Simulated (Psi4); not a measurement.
HNaO (SMILES [OH][Na]), singlet, geometry from GFN2-xTB (such geometries of metal compounds can be far from the true shape).

Psi4 was given this input:
```
memory 2 GB

molecule mol {
0 1
  Na   -0.607087   -0.345670   -0.499162
  O     0.685963    0.344731    0.564711
  H     1.190254    1.044526    0.973099
}

set basis def2-qzvpp
set reference rks

energy('b3lyp')
print_variables()
```

Task: What does this run give for the dipole moment, nuclear repulsion energy, total energy, number of basis functions?

Result: 
```json
{
  "dipole_moment": "5.99 D",
  "nuclear_repulsion_energy": "32.2967 Eh",
  "total_energy": "-238.186297 Ha",
  "number_of_basis_functions": "145"
}
```
